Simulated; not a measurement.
Kinetic energies: the exact non-interacting value of the Kohn-Sham orbitals and orbital-free approximations, as 100 (|E| - |E exact|)/|E exact|, negative where the magnitude is too small. Species: Po4+ [Hg]; O+ [He] 2s2 2p3. Method: non-relativistic Kohn-Sham, PBE, spin-polarised, spherical densities, point nucleus; computed with a radial shooting solver on a logarithmic mesh with Libxc functionals. Every spin shell is full or empty, so the densities are truly spherical. Functionals are evaluated on that one density, not self-consistently.

| functional | Po4+ | O+ |
|---|---|---|
| exact (hartree) | 20672.5 | 74.3334 |
| Thomas-Fermi | -4.53 | -8.93 |
| von Weizsacker | -65.17 | -21.34 |
| TF + vW/9 | -0.66 | -0.19 |
| APBEK | +0.06 | +0.21 |
| revAPBEK | +0.19 | +0.82 |
| Pearson | -0.81 | -2.98 |
| LKT | +15.64 | +43.37 |
| PG1 | +12.19 | +36.59 |
| Ernzerhof | -0.46 | +1.20 |

Run times: of two timed runs behind this, the shorter took 0.09 s of wall time and the longer 0.29 s, on one thread (processor not recorded).
